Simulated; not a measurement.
An input meant for CdMe(CCH) (C3H4Cd) (charge 0, singlet; scaled by 1.12).

```yaml
crystal:
  periodic: [false, false, false]
  atoms:
    - {symbol: Cd, position_ang: [-0.000697, -0.001727, 0.018152]}
    - {symbol: C, position_ang: [-0.005703, -0.021363, 2.364906]}
    - {symbol: H, position_ang: [-0.952215, 0.634279, 2.804030]}
    - {symbol: H, position_ang: [1.037106, 0.464402, 2.806696]}
    - {symbol: H, position_ang: [-0.104647, -1.173406, 2.791020]}
    - {symbol: C, position_ang: [0.004917, 0.018938, -2.281079]}
    - {symbol: C, position_ang: [0.008872, 0.033200, -3.649285]}
    - {symbol: H, position_ang: [0.012346, 0.045678, -4.854440]}
basis:
  gaussian: {orbitals: def2-TZVP, final_grid: {core_spheres: 1, valence_spheres: 1, degree: 3}}
hamiltonian: {xc: {name: PBE}}
scf: {omitted_lower_state_checks: [starts]}
output: {forces: true}
```

```sh
$ dft run in.yaml --threads 4 --pin off --events-out ev --progress --plain --max-ram 3916MiB
```

Shortened log:

```
Functional definition: PBE
1085 factors; their error is unknown
mean field evaluation 1: about -7716.4663 eV, gradient 8.0e1 eV
mean field evaluation 2: about -7603.3818 eV, gradient 1.7e2 eV
mean field evaluation 4: about -7730.0438 eV, gradient 3.9e1 eV
mean field evaluation 8: about -7733.8350 eV, gradient 6.0e-1 eV
mean field evaluation 16: about -7911.9745 eV, gradient 1.9e1 eV
mean field evaluation 32: about -7921.6578 eV, gradient 6.6e0 eV
a density is far from that of the atoms, so the factors are made again for it
1641 factors; integrals over basis functions are off by at most 1.0e-4 eV
mean field evaluation 64: about -7921.7986 eV, gradient 1.9e-3 eV
mean field -7921.79863494 eV, -291.1207302461 hartree, gradient 2.4e-5 eV, S^2 0.000000; 0 other end points of the search recorded, 0 dependent functions left out
reference -7921.79900673 eV, -291.1207439091 hartree; 21, 21 occupied and 136, 136 virtual orbitals, 1641 factors
Total energy: -7921.79900673 eV, -291.1207439091 hartree
Atom 0 at    -0.000697    -0.001727     0.018152 Å, force     2.776399     1.395467  -157.762964 eV/Å
Atom 1 at    -0.005703    -0.021363     2.364906 Å, force     2.543932    -0.660220  -195.377951 eV/Å
Atom 2 at    -0.952215     0.634279     2.804030 Å, force     8.484872    -5.921123    -4.538128 eV/Å
Atom 3 at     1.037106     0.464402     2.806696 Å, force    -7.296323     1.923074    -4.154743 eV/Å
Atom 4 at    -0.104647    -1.173406     2.791020 Å, force    -4.345835     6.120711    -4.113041 eV/Å
Atom 5 at     0.004917     0.018938    -2.281079 Å, force    -0.473188    -0.035115   195.757953 eV/Å
Atom 6 at     0.008872     0.033200    -3.649285 Å, force    -2.014359    -3.670853   179.926709 eV/Å
Atom 7 at     0.012346     0.045678    -4.854440 Å, force     0.324502     0.848060    -9.737835 eV/Å
Dipole moment:    -0.048235     0.024255     1.950307 e Å
Checks for a lower state left out: starts
```

What is wrong with this run?

The integration grid is far too coarse. Self-consistency was reached. The result belongs to that input, not to the species as meant.

Time and hardware: the calculation behind this (8 atoms in its input) took 6.5 s of wall time on 4 threads of AMD EPYC 7B13. The host was shared with other jobs. The program was a development build.
